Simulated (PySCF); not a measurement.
Molecule: SMILES N#CC1CCCC1, C6H9N.

Cartesian coordinates in Å; atom numbers follow the order of the lines, from 1:
```xyz
16

N     2.781    0.729   -1.206
C     2.013    0.571   -0.354
C     1.026    0.368    0.702
C    -0.178    1.341    0.570
C    -1.294    0.488   -0.024
C    -1.103   -0.855    0.673
C     0.413   -1.064    0.648
H     1.549    0.536    1.657
H     0.066    2.233   -0.022
H    -0.464    1.683    1.577
H    -2.293    0.925    0.127
H    -1.146    0.374   -1.111
H    -1.463   -0.786    1.713
H    -1.650   -1.681    0.195
H     0.713   -1.558   -0.288
H     0.779   -1.693    1.472
```

Geometry PBE0-D3(BJ)/def2-SVP throughout; GIAO in PySCF, gas phase, one conformer, non-relativistic; equivalent atoms averaged; basis pcSseg-1.

For orientation, KT2 gives these shifts δ (against TMS at the same level): C2 117.8, C4/C7 35.8, C5/C6 30.8, C3 27.7, H8 2.65, H9/H15 1.88, H10/H16 1.85, H12/H14 1.73, H11/H13 1.47 ppm.

A run gave: C2 131.6, C4/C7 33.9, C5/C6 28.9, C3 24.7, H8 2.36, H9/H15 1.77, H10/H16 1.75, H12/H14 1.61, H11/H13 1.38 ppm (shifts δ (against TMS at the same level)).

**Question.** Which functional was used in that run?
A. BHandHLYP
B. PBE0
C. BLYP
D. B97-2

**Answer.** A. C2 tells them apart best: BHandHLYP gives 131.6, B97-2 gives 126.5, BLYP gives 124.7, PBE0 gives 129.5 ppm.

Wall time of the runs with 16 atoms in the input: PBE0/pcSseg-1 NMR shielding, 16 s; B97-2/pcSseg-1 NMR shielding, 16 s; BHandHLYP/pcSseg-1 NMR shielding, 30 s; BLYP/pcSseg-1 NMR shielding, 43 s; KT2/pcSseg-1 NMR shielding, 47 s. They ran on one thread (processor not recorded). Each time covers all that its run computed.
